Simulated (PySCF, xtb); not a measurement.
B(F)(Me)2(NH3) (C2H9BFN), SMILES FB(C)C.N (of its parts, which are bonded in the computed structure), neutral, multiplicity 1.

xtb 6.7.1 with GFN2-xTB at its own geometry gives an orbital gap of 8.92 eV and a dipole moment of 6.01 D.

Geometry: B3LYP-D3(BJ)/def2-SVP.

Q: What does ωB97X/def2-TZVP in PySCF give? (Estimate from the structure and the level; the computed values follow.)

A: gap 11.95 eV (levels -9.88 and 2.07 eV), dipole 5.16 D.
